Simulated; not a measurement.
```xyz
11

C    -0.2751   -1.5030    1.1809
C    -0.4221   -0.4275    0.4149
Si   -1.3635    0.9283   -0.3854
C     0.4042    0.4394   -0.4202
C     1.6772    0.5484   -0.7846
H    -1.1166   -1.9464    1.7022
H     0.6924   -1.9817    1.3159
H    -1.7996    2.1049    0.4023
H    -2.2424    0.6473   -1.5444
H     2.0104    1.3377   -1.4498
H     2.4351   -0.1476   -0.4318
```

Charge 0, multiplicity 1.

Q: List the r2SCAN/def2-TZVPP orbital energies in eV. (An estimate is asked.)

A: the program gave: Occupied: -1791.02, -273.35, -273.35, -273.30, -273.29, -141.50, -96.36, -96.36, -96.34, -21.23, -19.04, -17.28, -12.96, -12.80, -11.57, -11.16, -10.77, -9.60, -8.06, -6.95, -6.67, -6.16. Lowest empty: -2.57, -0.45, 0.99, 1.19, 1.23, 1.88, 2.98, 3.24.
